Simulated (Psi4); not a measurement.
Intermolecular potential of Cl6Si2 ··· C2H4 (SMILES Cl[Si](Cl)(Cl)[Si](Cl)(Cl)Cl and C=C). Monomers: optimised at B3LYP-D3(BJ) (def2-TZVP), held rigid. Orientation: lowest of the rigid-body minima from ten starts at GFN2-xTB. The monomers approach along the line of their centres of mass (distance R); nothing else relaxes.

Levels of theory: PBE/def2-TZVP, counterpoise-corrected (Psi4); PBE-D3(BJ)/def2-TZVP, counterpoise-corrected (Psi4); PBE0-D3(BJ)/def2-TZVP, counterpoise-corrected (Psi4); wB97M-V/def2-TZVP, counterpoise-corrected (Psi4).

Interaction energies in kJ/mol; the last columns give the difference from wB97M-V:

```
R / Å  PBE/def2-TZVP  PBE-D3(BJ)/def2-TZVP  PBE0-D3(BJ)/def2-TZVP  wB97M-V/def2-TZVP  PBE/def2-TZVP − wB97M-V/def2-TZVP  PBE-D3(BJ)/def2-TZVP − wB97M-V/def2-TZVP  PBE0-D3(BJ)/def2-TZVP − wB97M-V/def2-TZVP
-----  -------------  --------------------  ---------------------  -----------------  ---------------------------------  ----------------------------------------  -----------------------------------------
4.04           20.10                  4.69                   4.14               4.49                              15.61                                      0.20                                      -0.35
4.18           12.56                 -1.39                  -1.86              -1.47                              14.04                                      0.08                                      -0.39
4.42            4.94                 -6.63                  -6.96              -6.26                              11.20                                     -0.37                                      -0.70
4.61            1.83                 -8.00                  -8.25              -7.31                               9.13                                     -0.70                                      -0.95
4.80            0.18                 -8.08                  -8.26              -7.17                               7.35                                     -0.91                                      -1.10
5.08           -0.79                 -7.09                  -7.19              -6.10                               5.31                                     -0.99                                      -1.10
5.44           -0.93                 -5.31                  -5.35              -4.46                               3.53                                     -0.85                                      -0.89
5.89           -0.63                 -3.41                  -3.42              -2.85                               2.22                                     -0.56                                      -0.56
6.62           -0.19                 -1.55                  -1.56              -1.34                               1.15                                     -0.21                                      -0.23
7.66            0.01                 -0.53                  -0.55              -0.48                               0.49                                     -0.05                                      -0.07
8.93            0.01                 -0.19                  -0.20              -0.18                               0.19                                     -0.01                                      -0.02
```

PBE/def2-TZVP is furthest from wB97M-V/def2-TZVP at 4.04 (15.61 kJ/mol, above); its mean absolute difference over the points is 6.39 kJ/mol.

PBE-D3(BJ)/def2-TZVP is furthest from wB97M-V/def2-TZVP at 5.08 (-0.99 kJ/mol, below); its mean absolute difference over the points is 0.45 kJ/mol.

PBE0-D3(BJ)/def2-TZVP is furthest from wB97M-V/def2-TZVP at 5.08 (-1.10 kJ/mol, below); its mean absolute difference over the points is 0.58 kJ/mol.
